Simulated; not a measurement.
Coupled-cluster diagnostics for ZnMe(OMe) (C₂H₆OZn).

Geometry of the singlet (PBE-D4/def2-SVP):

```xyz
10

Zn    0.283   -0.523    0.188
C     0.102   -1.859    1.564
H    -0.281   -1.412    2.503
H     1.084   -2.327    1.781
H    -0.600   -2.658    1.251
O     0.603    0.623   -1.150
C    -0.138    1.771   -1.451
H    -0.155    2.534   -0.630
H    -1.207    1.568   -1.719
H     0.310    2.283   -2.337
```

Correlated methods freeze 12 core orbitals.

Task: Estimate the CCSD(T) correlation energy, the shares of MP2 and (T), T1 and the reference's ⟨S²⟩ for: charge 0, singlet, own geometry in def2-TZVP; and the rough time on 4 threads of Intel Xeon on a shared host.

Result: 
```
                          state      basis  correlation (eV)  MP2 share (%)  (T) share (%)     T1  ⟨S²⟩ (pure)  wall time
charge 0, singlet, own geometry  def2-TZVP           -28.237           97.7            3.2  0.015  0.00 (0.00)       45 s
```
Customary marks for T1 are 0.02 (closed shells), 0.045 (open shells) and about 0.05 (3d metals). T1 stays under 0.02 throughout.
